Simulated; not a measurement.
Reactions of `[Cl][InH][I]`.

Program: an electronic-structure code. Geometries: PBE0-D4/def2-TZVP. ΔE: electronic, gas phase. CCSD(T)/CBS adds triple-zeta CCSD(T) − MP2 to the extrapolated MP2 energy (def2 sets, frozen cores). This one scheme is used for every species, atoms too. Functionals use def2-TZVPP. Open shells (•) are unrestricted, without spin–orbit coupling. Spin–orbit coupling would lower the free atoms: a little for Cl; strongly for I, In. Elements past krypton have def2 core potentials. Bonds to I, In are less sure, by a few kJ/mol each and by 10 to 20 or more in all where they break to atoms, as the def2 sets lack core-valence functions. One conformer a species, not always the lowest.

| reaction | ωB97M-V (kJ/mol) | ωB97X-V (kJ/mol) | B2PLYP (kJ/mol) |
| --- | --- | --- | --- |
| `[Cl][InH][I]` + H–F → `[F][InH][Cl]` + HI | 80 | 75 | 79 |
| `[Cl][InH][I]` + H₂ → `[InH2][I]` + HCl | 97 | 97 | 99 |
| `[Cl][InH][I]` → Cl• + H• + I• + In• | 837 | 850 | 808 |
| `[Cl][InH][I]` + HCl → `[Cl][InH][Cl]` + HI | 26 | 25 | 27 |
| `[Cl][InH][I]` + `CF` → `F[CH2][InH][I]` + HCl | 151 | 153 | 155 |
| `[Cl][InH][I]` + NH₃ → `[NH2][InH][Cl]` + HI | 129 | 128 | 130 |
| `[Cl][InH][I]` + `CCNC` → `CC[N](C)[InH][Cl]` + HI | 134 | 133 | 134 |
| `[Cl][InH][I]` → I• + `[Cl][InH]`• | 299 | 309 | 292 |
| `[Cl][InH][I]` + H–F → `[F][InH][I]` + HCl | 54 | 50 | 52 |
| `[Cl][InH][I]` + CH₃OH → `O[CH2][InH][I]` + HCl | 144 | 148 | 147 |

Question: Give the CCSD(T)/CBS values in the same order. (Estimate.)

Answer: the program gave: 91, 103, 859, 33, 153, 133, 128, 326, 58, 143 kJ/mol.

Largest T1 diagnostic: 0.018, for `[Cl][InH]`•.

Wall-clock times of runs on species here (2 to 15 atoms): PBE0-D4/def2-TZVPP single point (18 runs), 0.05 to 12 s each on 2 to 4 threads, plus one NVIDIA H100 GPU for one of the runs; PBE0-D4/def2-TZVP vibrational analysis (17 runs), 0.15 s to 2.6 min each on 2 to 4 threads. They ran on various AMD EPYC, Arm Neoverse and Intel Xeon processors (where recorded). Some hosts and some GPUs were shared with other jobs. The program was a development build.
